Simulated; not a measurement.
CH4BFGe: where a starting geometry ends

The starting geometry of this gas-phase singlet was optimised with GFN2-xTB; its bonds are those of `FB[CH2][GeH]`.

```xyz
8

C    -0.2534   -0.2644    0.4325
B    -0.4917   -0.9294   -0.9353
F     0.4867   -0.7850   -1.8380
Ge   -0.1226    1.6931   -0.1906
H     0.7172   -0.4797    0.8823
H    -1.0373   -0.4095    1.1717
H    -1.6501    1.7270   -0.7650
H    -1.4752   -1.4397   -1.3195
```

Problem. Predict what it relaxes into with PBE0-D3(BJ)/def2-SVP.

Solution. It keeps its bonds, and is `FB[CH2][GeH]`.

The energy falls by 0.12 eV over 12 steps:

| step | E − E(last) (eV) |
| --- | --- |
| 1 | 0.124 |
| 2 | 0.076 |
| 3 | 0.049 |
| 5 | 0.022 |
| 6 | 0.013 |
| 7 | 0.003 |
| 8 | 0.000 |
| 10 | 0.000 |
| 11 | 0.000 |
| 12 | 0.000 |

Final geometry (Å):

```xyz
8

C    -0.1678   -0.2579    0.4337
B    -0.4994   -0.8433   -0.9478
F     0.4598   -0.9324   -1.8767
Ge   -0.4025    1.7179    0.1180
H     0.8247   -0.4308    0.8720
H    -0.9558   -0.4696    1.1813
H    -1.4717    1.5126   -1.0625
H    -1.6137   -1.1840   -1.2800
```

The end wasn't checked by frequencies. Run with an electronic-structure code, 22 s on 2 threads of Arm Neoverse V2 (shared host).
